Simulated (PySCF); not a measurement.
Calculation: B3LYP-D3(BJ)/def2-TZVP // PBE-D3(BJ)/def2-SVP in PySCF. Isolated molecules, 0 K electronic values unless said otherwise. One relaxed conformer stands for a flexible species; it need not be the lowest. B3LYP has the VWN-RPA correlation part, as in Gaussian. 

Reference species: [Zn(NH2)(N(CH3)2)] (neutral, multiplicity 1).

| Property | Value |
|---|---|
| charge on the central atom (Mulliken) | 0.32 e |
| coordination number | 2 |
| mean distance from the central atom to its bonded neighbours | 1.823 Å |

Changed species: [Zn(NH2)2] (0 of 2 NH2 replaced by N(CH3)2; the reference has 1 of 2 NH2 replaced by N(CH3)2).

### Question
What does the change do to the charge on the central atom (Mulliken), coordination number and mean distance from the central atom to its bonded neighbours?

### Answer
the charge on the central atom (Mulliken) goes up by 0.13 e, to 0.45 e; the coordination number hardly moves; the mean distance from the central atom to its bonded neighbours increases by 0.007 Å, to 1.830 Å.
